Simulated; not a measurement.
```yaml
crystal:
  periodic: [true, true, true]
  atoms:
    - {symbol: Sr, position_ang: [-1.092160, -2.353505, -0.972476]}
    - {symbol: Sr, position_ang: [0.515773, 1.498178, -1.545317]}
    - {symbol: Sr, position_ang: [1.544693, -0.263693, 1.563022]}
    - {symbol: Sr, position_ang: [-2.534102, 0.656729, 1.211078]}
    - {symbol: Te, position_ang: [1.854821, -1.541929, -1.487993]}
    - {symbol: Te, position_ang: [-1.187196, -2.054659, 2.174486]}
    - {symbol: Te, position_ang: [-2.550313, 0.279499, -1.943512]}
    - {symbol: Te, position_ang: [3.559668, 1.239737, -0.475597]}
    - {symbol: Te, position_ang: [-0.111164, 2.539634, 1.476299]}
basis:
  gaussian: {orbitals: def2-TZVPD, fitting: {mean_field: def2-universal-jkfit}}
total_charge: -1
magnetization: {spin_polarized: true, initial_magnetization: 3}
hamiltonian: {xc: {name: wB97X-V}}
scf: {omitted_lower_state_checks: [starts]}
```

```sh
$ dft run in.yaml --threads 4 --pin off --events-out ev --progress --plain --max-ram 6963MiB
```

Output, abridged:

```
Error: YAML parse error: error: line 2 column 3: crystal: missing field `lattice` (a structure is typed as `lattice` and `atoms`, a molecule's as `atoms` in Å alone, or read from a run's directory, `checkpoint`)
 --> <input>:2:3
1 | crystal:
2 |   periodic: [true, true, true]
3 |   atoms:
4 |     - {symbol: Sr, position_ang: [-1.092160, -2.353505, -0.972476]}
```

Q: Something in this input is off. What?

A: The species is marked periodic without a cell. The input was rejected before any iteration.

Run time: the run behind this (9 atoms in its input) lasted 0.05 s of wall time on 4 threads of Arm Neoverse V1. The host was shared with other jobs. The program was a development build.
